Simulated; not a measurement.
The numbers below are computed, except where a source is named.
Lv, configuration [Rn] 5f14 6d10 7s2 7p4 (a chosen configuration; the ground configuration is not known).

Level of theory: scalar-relativistic Kohn-Sham, SCAN, spin-polarised, spherical densities, finite nucleus; open shells are filled with parallel spins first (spin-orbit coupling, left out, can overturn this in heavy ions); meta-GGA in the generalised Kohn-Sham scheme; Fermi nuclear charge, rms radius 6.12 fm (estimated from 0.836 A^(1/3) + 0.57 fm) (a radial shooting solver on a logarithmic mesh with Libxc functionals).

Energy parts (Ry):
part                        energy
total                 -103306.0500
kinetic                141468.8961
electron-nucleus      -279530.5803
Hartree                 36218.4482
exchange-correlation    -1462.8140

Orbitals (lengths in bohr, moments of r in powers of bohr):
[
 {"orbital": "1s up", "occ.": "1", "eigenvalue (Ry)": "-15596.08", "<r^4>": "4.918e-08", "<r^2>": "0.0001233"},
 {"orbital": "1s down", "occ.": "1", "eigenvalue (Ry)": "-15596.08", "<r^4>": "4.918e-08", "<r^2>": "0.0001233"},
 {"orbital": "2s up", "occ.": "1", "eigenvalue (Ry)": "-3238.024", "<r^4>": "5.816e-06", "<r^2>": "0.001782"},
 {"orbital": "2s down", "occ.": "1", "eigenvalue (Ry)": "-3238.023", "<r^4>": "5.816e-06", "<r^2>": "0.001782"},
 {"orbital": "2p up", "occ.": "3", "eigenvalue (Ry)": "-2364.777", "<r^4>": "7.700e-06", "<r^2>": "0.001943"},
 {"orbital": "2p down", "occ.": "3", "eigenvalue (Ry)": "-2364.776", "<r^4>": "7.700e-06", "<r^2>": "0.001943"},
 {"orbital": "3s up", "occ.": "1", "eigenvalue (Ry)": "-877.5744", "<r^4>": "0.0002092", "<r^2>": "0.01170"},
 {"orbital": "3s down", "occ.": "1", "eigenvalue (Ry)": "-877.5729", "<r^4>": "0.0002092", "<r^2>": "0.01170"},
 {"orbital": "3p up", "occ.": "3", "eigenvalue (Ry)": "-645.4359", "<r^4>": "0.0003325", "<r^2>": "0.01455"},
 {"orbital": "3p down", "occ.": "3", "eigenvalue (Ry)": "-645.4345", "<r^4>": "0.0003325", "<r^2>": "0.01455"},
 {"orbital": "3d up", "occ.": "5", "eigenvalue (Ry)": "-514.8228", "<r^4>": "0.0002732", "<r^2>": "0.01255"},
 {"orbital": "3d down", "occ.": "5", "eigenvalue (Ry)": "-514.8215", "<r^4>": "0.0002732", "<r^2>": "0.01255"},
 {"orbital": "4s up", "occ.": "1", "eigenvalue (Ry)": "-256.6170", "<r^4>": "0.003885", "<r^2>": "0.05223"},
 {"orbital": "4s down", "occ.": "1", "eigenvalue (Ry)": "-256.6156", "<r^4>": "0.003885", "<r^2>": "0.05223"},
 {"orbital": "4p up", "occ.": "3", "eigenvalue (Ry)": "-181.5920", "<r^4>": "0.006642", "<r^2>": "0.06785"},
 {"orbital": "4p down", "occ.": "3", "eigenvalue (Ry)": "-181.5910", "<r^4>": "0.006642", "<r^2>": "0.06785"},
 {"orbital": "4d up", "occ.": "5", "eigenvalue (Ry)": "-131.7809", "<r^4>": "0.008139", "<r^2>": "0.07348"},
 {"orbital": "4d down", "occ.": "5", "eigenvalue (Ry)": "-131.7796", "<r^4>": "0.008139", "<r^2>": "0.07348"},
 {"orbital": "4f up", "occ.": "7", "eigenvalue (Ry)": "-87.05235", "<r^4>": "0.007245", "<r^2>": "0.06589"},
 {"orbital": "4f down", "occ.": "7", "eigenvalue (Ry)": "-87.05076", "<r^4>": "0.007245", "<r^2>": "0.06589"},
 {"orbital": "5s up", "occ.": "1", "eigenvalue (Ry)": "-69.52015", "<r^4>": "0.05489", "<r^2>": "0.1994"},
 {"orbital": "5s down", "occ.": "1", "eigenvalue (Ry)": "-69.52044", "<r^4>": "0.05491", "<r^2>": "0.1995"},
 {"orbital": "5p up", "occ.": "3", "eigenvalue (Ry)": "-44.43173", "<r^4>": "0.1030", "<r^2>": "0.2716"},
 {"orbital": "5p down", "occ.": "3", "eigenvalue (Ry)": "-44.43573", "<r^4>": "0.1030", "<r^2>": "0.2716"},
 {"orbital": "5d up", "occ.": "5", "eigenvalue (Ry)": "-25.97281", "<r^4>": "0.1719", "<r^2>": "0.3444"},
 {"orbital": "5d down", "occ.": "5", "eigenvalue (Ry)": "-25.97621", "<r^4>": "0.1720", "<r^2>": "0.3445"},
 {"orbital": "5f up", "occ.": "7", "eigenvalue (Ry)": "-9.28825", "<r^4>": "0.3590", "<r^2>": "0.4723"},
 {"orbital": "5f down", "occ.": "7", "eigenvalue (Ry)": "-9.28636", "<r^4>": "0.3597", "<r^2>": "0.4724"},
 {"orbital": "6s up", "occ.": "1", "eigenvalue (Ry)": "-13.95962", "<r^4>": "0.8705", "<r^2>": "0.7926"},
 {"orbital": "6s down", "occ.": "1", "eigenvalue (Ry)": "-13.97489", "<r^4>": "0.8767", "<r^2>": "0.7950"},
 {"orbital": "6p up", "occ.": "3", "eigenvalue (Ry)": "-6.93821", "<r^4>": "2.173", "<r^2>": "1.236"},
 {"orbital": "6p down", "occ.": "3", "eigenvalue (Ry)": "-6.96689", "<r^4>": "2.177", "<r^2>": "1.238"},
 {"orbital": "6d up", "occ.": "5", "eigenvalue (Ry)": "-1.95198", "<r^4>": "8.298", "<r^2>": "2.270"},
 {"orbital": "6d down", "occ.": "5", "eigenvalue (Ry)": "-1.95607", "<r^4>": "7.928", "<r^2>": "2.234"},
 {"orbital": "7s up", "occ.": "1", "eigenvalue (Ry)": "-1.60332", "<r^4>": "30.98", "<r^2>": "4.525"},
 {"orbital": "7s down", "occ.": "1", "eigenvalue (Ry)": "-1.55828", "<r^4>": "28.52", "<r^2>": "4.369"},
 {"orbital": "7p up", "occ.": "3", "eigenvalue (Ry)": "-0.44585", "<r^4>": "164.1", "<r^2>": "10.12"},
 {"orbital": "7p down", "occ.": "1", "eigenvalue (Ry)": "-0.34678", "<r^4>": "182.8", "<r^2>": "10.40"}
]

The highest occupied level is 7p down at -4.718 eV. Summed over all electrons, <r^2> = 95.68 bohr^2, which gives a Langevin (diamagnetic) susceptibility term of -75.8 x 10^-6 cm^3/mol. Spin moment in Bohr magnetons: 2. The spin density at the nucleus is -147.4 e/bohr^3 (1s -3.2, 2s 1.5, 3s 3.2, 4s 4.5, 5s 15.7, 6s 48.5, 7s -217.6).

The run behind this took 0.43 s on one thread (processor not recorded).
